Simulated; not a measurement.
Problem. The mean radii <r> (bohr) of the occupied orbitals of an atom or ion are listed with their occupations. Method: non-relativistic Kohn-Sham, TPSS, spin-polarised, spherical densities, point nucleus; meta-GGA in the generalised Kohn-Sham scheme; computed with a radial shooting solver on a logarithmic mesh with Libxc functionals.

| orbital | occ. | <r> |
|---|---|---|
| 1s down | 1 | 0.01719 |
| 1s up | 1 | 0.01719 |
| 2s up | 1 | 0.07204 |
| 2s down | 1 | 0.07204 |
| 2p up | 3 | 0.06079 |
| 2p down | 3 | 0.06079 |
| 3s up | 1 | 0.1796 |
| 3s down | 1 | 0.1796 |
| 3p up | 3 | 0.1706 |
| 3p down | 3 | 0.1705 |
| 3d up | 5 | 0.1481 |
| 3d down | 5 | 0.1480 |
| 4s up | 1 | 0.3780 |
| 4s down | 1 | 0.3783 |
| 4p up | 3 | 0.3769 |
| 4p down | 3 | 0.3772 |
| 4d up | 5 | 0.3712 |
| 4d down | 5 | 0.3717 |
| 4f up | 7 | 0.3519 |
| 4f down | 4 | 0.3527 |

Name the element and its charge. Open shells, if any, are filled with parallel spins first.

Solution. Z = 88, radium, charge +31: Ra31+ in [Kr] 4d10 4f11. The 1s radius gives Z: for a bare nucleus <r> = 1.5/Z, 0.01705 bohr for Z = 88, and screening makes it slightly larger (0.01719 here). The occupations add up to 57, and the charge is Z minus that.

Cost: the calculation behind this took 0.18 s of wall time on one thread (processor not recorded).
